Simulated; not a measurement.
Results of a calculation; reference values are marked as such.
Correlation energies from several functionals, in hartree. Species: Mn [Ar] 3d5 4s2; Mg2+ [Ne]; Cu [Ar] 3d10 4s1. Code: a radial shooting solver on a logarithmic mesh with Libxc functionals. Model: non-relativistic Kohn-Sham, r2SCAN, spin-polarised, spherical densities, point nucleus; meta-GGA in the generalised Kohn-Sham scheme. Every spin shell is full or empty, so the densities are truly spherical. Functionals are evaluated on that one density, not self-consistently.

PW92: Mn -2.0520; Mg2+ -0.81828; Cu -2.5449
PZ: Mn -2.0411; Mg2+ -0.81528; Cu -2.5400
Chachiyo: Mn -2.0116; Mg2+ -0.80293; Cu -2.5048
PBE: Mn -1.0429; Mg2+ -0.37495; Cu -1.3434
PBEsol: Mn -1.2051; Mg2+ -0.44113; Cu -1.5406
P86: Mn -1.1918; Mg2+ -0.41909; Cu -1.5265
AM05: Mn -1.8797; Mg2+ -0.73787; Cu -2.3420
OP (B88): Mn -1.0363; Mg2+ -0.41275; Cu -1.3190
SCAN: Mn -1.0570; Mg2+ -0.36487; Cu -1.3647

Time and hardware: 3 timed runs behind this took 0.09 to 0.19 s of wall time each, on one thread (processor not recorded).
